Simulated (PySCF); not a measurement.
CH6FNSi.
Numbering: `[CH3:1][NH:2][SiH2:3][F:4]` (hydrogens: H5, H6, H7 on C1; H8 on N2; H9, H10 on Si3)

The same species was optimised twice, with GFN2-xTB and with PBE0-D3(BJ)/def2-SVP (PySCF), and the same property calculations (PySCF, gas phase) were run on both structures.

```csv
coordinate,GFN2-xTB,PBE0-D3(BJ)/def2-SVP,change
Si3–H9 (Å),1.459,1.494,+0.035
Si3–H10 (Å),1.459,1.493,+0.034
Si3–F4 (Å),1.609,1.625,+0.016
C1–H6 (Å),1.087,1.102,+0.015
C1–H7 (Å),1.094,1.105,+0.011
C1–H5 (Å),1.095,1.105,+0.010
N2–Si3 (Å),1.704,1.712,+0.008
N2–H8 (Å),1.007,1.013,+0.006
C1–N2 (Å),1.439,1.441,+0.002
H9–Si3–H10 (°),113.4,108.4,-5.0
N2–Si3–F4 (°),102.9,105.5,+2.6
C1–N2–H8 (°),113.3,115.8,+2.5
F4–Si3–H10 (°),106.2,108.3,+2.1
Si3–N2–H8 (°),119.8,117.9,-1.9
H6–C1–H7 (°),108.3,106.4,-1.9
H5–C1–H6 (°),108.3,106.5,-1.8
F4–Si3–H9 (°),105.8,107.6,+1.8
C1–N2–Si3–F4 (°),-179,180,-1
```

Rotational constants: A = 18077, B = 3132, C = 2806 MHz (GFN2-xTB) against A = 18306, B = 3046, C = 2741 MHz (PBE0-D3(BJ)/def2-SVP).

On the GFN2-xTB structure: HOMO (eV) -6.83 [PBE0/pcSseg-1]; LUMO (eV) 0.33 [PBE0/pcSseg-1]; dipole (D) 2.24 [PBE0/pcSseg-1]; GIAO shielding of C1 (ppm) 160.0 [PBE0/pcSseg-1]; GIAO shielding of N2 (ppm) 258.8 [PBE0/pcSseg-1]; GIAO shielding of Si3 (ppm) 366.1 [PBE0/pcSseg-1]; GIAO shielding of F4 (ppm) 383.2 [PBE0/pcSseg-1].

What do these properties become on the PBE0-D3(BJ)/def2-SVP structure?

| property | level | on GFN2-xTB | on PBE0-D3(BJ)/def2-SVP | change |
| --- | --- | --- | --- | --- |
| HOMO (eV) | PBE0/pcSseg-1 | -6.83 | -6.91 | -0.08 |
| LUMO (eV) | PBE0/pcSseg-1 | 0.33 | 0.45 | +0.12 |
| dipole (D) | PBE0/pcSseg-1 | 2.24 | 2.23 | -0.01 |
| energy, GFN2-xTB geometry as zero (kcal/mol) | PBE0/pcSseg-1 | 0.0 | -1.3 | -1.3 |
| GIAO shielding of C1 (ppm) | PBE0/pcSseg-1 | 160.0 | 158.7 | -1.3 |
| GIAO shielding of N2 (ppm) | PBE0/pcSseg-1 | 258.8 | 258.6 | -0.2 |
| GIAO shielding of Si3 (ppm) | PBE0/pcSseg-1 | 366.1 | 367.1 | +1.0 |
| GIAO shielding of F4 (ppm) | PBE0/pcSseg-1 | 383.2 | 381.0 | -2.2 |

The heavy atoms differ by 0.030 Å rms after alignment. Among all bonds Si3–H9 and Si3–H10 change most and about equally (+0.034 to +0.035 Å). Changes are differences of the printed values. Neither structure is proved a minimum here.

Conformer computed: `[CH3:1][NH:2][SiH2:3][F:4]`: C1–N2–Si3–F4 180°.

Wall times with 10 atoms in the input: PBE0/pcSseg-1 NMR shielding (2 runs), 5.1 to 5.8 s each; PBE0-D3(BJ)/def2-SVP geometry optimisation, 11 s. They ran on one thread of Arm Neoverse V2 (where recorded). Each time covers all that its run computed. Some hosts were shared with other jobs, which can slow a run.
